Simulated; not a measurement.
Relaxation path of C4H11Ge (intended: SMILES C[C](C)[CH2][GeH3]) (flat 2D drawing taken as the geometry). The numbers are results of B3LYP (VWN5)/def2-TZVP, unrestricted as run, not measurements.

```xyz
16

C      1.5395    -1.3990     0.0000
C      0.7319    -0.0003     0.0000
C      1.5395     1.3985     0.0000
C     -0.8832    -0.0003     0.0000
Ge    -2.4983    -0.0003     0.0000
H      2.0860    -2.3456     0.0000
H      0.5967    -1.9434     0.0000
H      2.4903    -0.8501     0.0000
H      2.0865     2.3458     0.0000
H      0.5899     1.9467     0.0000
H      2.4823     0.8541     0.0000
H     -0.8832     1.0909     0.0000
H     -0.8832    -1.0913     0.0000
H     -3.9979    -0.0003     0.0000
H     -2.4983    -1.5065     0.0000
H     -2.4983     1.5010     0.0000
```
Charge 0, spin multiplicity 2.

Energy above the end point at the optimiser's evaluations (trial steps that it rejected included):

```
evaluation | kcal/mol
        1 | ############################## 339.77
        2 | ######################### 281.75
        4 | ################### 218.05
        5 | ############### 166.04
        6 | ######### 104.76
        8 | ### 38.83
        9 | ## 28.15
       11 | # 12.79
       12 | # 8.13
       13 |  4.85
       15 |  1.66
       16 |  1.00
       17 |  0.61
       19 |  0.26
       20 |  0.18
       22 |  0.10
       23 |  0.07
       24 |  0.05
       26 |  0.01
       27 |  0.00
```

Distances along the way (Å):

| evaluation | H12–H16 | C1–H8 | C3–H11 | C4–Ge5 |
|---|---|---|---|---|
| 1 | 1.67 | 1.10 | 1.09 | 1.62 |
| 6 | 2.01 | 1.90 | 1.91 | 2.58 |
| 11 | 2.07 | 2.72 | 2.67 | 3.32 |
| 16 | 2.60 | 3.57 | 3.51 | 3.89 |
| 21 | 3.25 | 4.40 | 4.41 | 4.54 |
| 27 | 3.94 | 5.44 | 5.52 | 5.25 |

Outcome: it ends as separated C4H6 + GeH3 + H2 (closest contact H12···H16 3.9 Å); saddle of order 1 or more (687i, 34i, 26i cm⁻¹; values under 40i may be noise) (C2v). <S²> is 1.79 against 0.75 for a pure state, so the energy is that of a mixture of spin states. Which piece holds the spin is not read from the run. Following the imaginary mode down leads 5.54 kcal/mol lower, to a no bound minimum reached, the pieces drift apart (imaginary modes left, in cm⁻¹: 16i, 14i; the symmetry of the start may hold them in an orientation that does not bind) (separated C4H6 + GeH3 + H2 (closest contact H···H 6.4 Å); C1). At that end: <S²> is 1.78 against 0.75 for a pure state, so the energy is that of a mixture of spin states. At that end: Distances between the pieces and their soft modes are only loosely converged. Another start of this set ends 85.5 kcal/mol lower than that end (the intended structure, SMILES C[C](C)[CH2][GeH3]; Cs).
